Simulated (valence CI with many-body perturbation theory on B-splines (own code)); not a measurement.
## Th85+ in brief

Level of theory: valence CI with perturbative core correlation (CI+MBPT): three valence electrons over a frozen Dirac-Fock core [He], a basis of 9 s, 9 p, 8 d, 6 f, 3 g, 1 h functions for each j, with the one-electron correlation potential Σ1, the two-electron term Σ2, the three-electron term Σ3, Breit, model QED; selected CI, second order for the rest, scaled by the run's own slope (own B-spline code, finite nucleus).

No measured spectrum was set against this ion. As an estimate, large intervals hold to a few tenths of a per cent, small ones and those within an open d or f shell to about a per cent.

Levels are named by their leading jj configuration (3d3/2^4 stands for four electrons in 3d with j = 3/2), which in mixed levels can hold well under half, so a name can repeat and another be missing.

Rates and lifetimes use the calculated energies. Strong lines usually hold to 10 to 20 %, long lifetimes can be off by a factor of two.

Q: What is the ground level?

A: (2s^2 2p1/2) J=1/2, composition 100 % 2s2 2p 2P°, g = 0.585.

Q: Where does the other parity begin?

A: At (2s 2p1/2^2) J=1/2, 388 eV.

Q: What are the static dipole polarisabilities of the lowest levels?

A: (2s^2 2p1/2) J=1/2 5.40e-05 bohr³, of which the core gives 8.17e-08.

Q: How well does LS coupling describe the low levels?

A: Among the lowest 20 levels the leading LS term, summed over configurations, holds 76 % on average. For single configurations the figures are 75 % in LS and 100 % in jj coupling. Terms mix most in the J = 1/2 level at 388 eV, where the leading one holds 47 %.

Q: Among levels below 19326 eV, which E1 lines absorb most strongly from the ground level?

A: to (2s^2 3d3/2) J=3/2 at 0.06757 nm, f = 0.504; to (2s 2p1/2 2p3/2) J=3/2 at 0.3031 nm, f = 0.251; to (2s 2p1/2 3p1/2) J=3/2 at 0.07099 nm, f = 0.188.

Q: What is the ionisation energy?

A: 29961 eV; NIST lists 29970 ± 220 eV (theoretical).

Q: Name the longest-lived excited levels whose lifetime is computed, and their main decay.

A: (2s 2p1/2 2p3/2) J=5/2 at 3990 eV lives 56.8 ps, mostly by E1 to (2s^2 2p3/2) J=3/2; (2s 2p1/2^2) J=1/2 at 388 eV lives 22.4 ps, mostly by E1 to (2s^2 2p1/2) J=1/2.

Timing: the run behind this took 8.8 s (wall time) on one thread of Arm Neoverse V2. The host was shared with other jobs.
